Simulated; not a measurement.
Program: an electronic-structure code. Geometries: PBE0-D4/def2-TZVP. ΔE: electronic, gas phase. CBS: MP2 limit from def2 TZ/QZ plus the TZ coupled-cluster correction, frozen cores. This one scheme is used for every species. Functionals use def2-TZVPP. B3LYP here is the variant with VWN-RPA as its local correlation; programs differ in this. Each species was taken in one conformer, which may not be the lowest.

`C=C[Si](N)(N)Cl` + H₂O → `C=C[Si](N)(O)Cl` + NH₃  (formal hydrolysis of the Si–N bond)

`C=C[Si](N)(N)Cl`:

```xyz
13

C    -0.968   -0.271   -2.081
C    -0.153   -0.615   -1.089
Si    0.068    0.304    0.507
N    -0.283   -0.795    1.757
N     1.603    0.952    0.859
Cl   -1.159    1.977    0.396
H    -1.599    0.611   -2.016
H    -1.039   -0.851   -2.997
H     0.455   -1.512   -1.218
H    -1.032   -1.459    1.648
H    -0.167   -0.516    2.718
H     2.382    0.343    1.048
H     1.891    1.833    0.469
```

H₂O:

Cartesian coordinates in Å:
```
O 0.240 0.129 -0.278
H -0.106 0.621 0.470
H -0.134 -0.750 -0.192
```

`C=C[Si](N)(O)Cl`:

Z-matrix (Å, degrees):
```
Si
C 1 1.848
O 1 1.638 2 114.5
N 1 1.704 2 108.9 3 122.1
Cl 1 2.060 2 107.3 3 -113.6
C 2 1.331 1 123.0 3 -103.3
H 2 1.088 1 118.4 3 76.1
H 3 0.959 1 115.8 2 58.0
H 4 1.008 1 118.4 2 -168.1
H 4 1.008 1 119.4 2 52.0
H 6 1.086 2 121.5 1 -0.4
H 6 1.087 2 122.2 1 179.5
```

NH₃:

Cartesian coordinates in Å:
```
N -0.056 0.272 0.049
H -0.758 -0.335 0.454
H -0.023 0.068 -0.942
H 0.837 -0.005 0.439
```

```tsv
level	ΔE (kJ/mol)
r2SCAN-D4	-42.2
B3LYP-D4	-40.1
B2PLYP	-42.7
B3LYP	-43.9
MP2/def2-TZVPP	-38.6
SCS-MP2/def2-QZVPP	-38.9
HF/CBS(def2)	-47.5
CCSD/CBS(def2)	-37.5
```

Problem. What does CCSD(T)/CBS give? (Estimate.)

Solution. The calculation gave: -36.9 kJ/mol. The listed levels differ from it by -5.3, -3.2, -5.8, -7.0, -1.7, -2.0, -10.6, -0.6 kJ/mol.

Largest T1 diagnostic among the species: 0.011.

The D4 term adds +3.8 kJ/mol with B3LYP and +2.1 kJ/mol with PBE0; it sums over pairs of atoms, weighted by their polarisabilities, and B3LYP, whose exchange is more repulsive, gets the larger term. In def2-TZVPP, CCSD(T) changes the Hartree–Fock value by +7.1 kJ/mol (the triples alone add +0.7 kJ/mol) and MP2 changes it by +9.1 kJ/mol.

CCSD(T)/CBS has its own doubt, a few kJ/mol and more with outer-core shells, so smaller differences from it don't rank the levels.

Wall times of runs on species here (3 to 13 atoms): PBE0-D4/def2-TZVPP single point (4 runs), 0.2 to 3.2 s each on 2 threads, plus one NVIDIA H100 GPU for 2 of the runs; r2SCAN-D4/def2-TZVPP single point (4 runs), 0.45 to 3.7 s each on 2 threads, plus one NVIDIA H100 GPU for 2 of the runs; MP2/def2-QZVPP single point (2 runs), 4.1 to 5.5 s each on one NVIDIA H100 GPU, with 2 threads; PBE0-D4/def2-TZVP relaxation (4 runs), 0.8 to 32 s each on 2 threads, plus one NVIDIA H100 GPU for 2 of the runs. The processor was AMD EPYC 7R13 (where recorded). Some hosts and some GPUs were shared, and the program was a development build.
